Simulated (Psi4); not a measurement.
Here is a job for Psi4.
```
memory 2 GB

molecule mol {
0 2
  C     0.002648   -0.068288   -0.335192
  C    -0.007926    0.204371    1.003159
  F     1.103691   -0.189634   -1.050853
  F    -1.087030   -0.239978   -1.057905
  N    -0.016898    0.435715    2.138718
}

set basis sto-3g
set reference uks

energy('tpss')
print_variables()
```

**Question.** What does this run give for the nuclear repulsion energy, <S^2>, dipole moment?

**Answer.** 
- nuclear repulsion energy = 148.3478 Eh
- <S^2> = 0.756
- dipole moment = 2.76 D

These values belong to the state on which the SCF converged, which isn't shown to be the lowest.
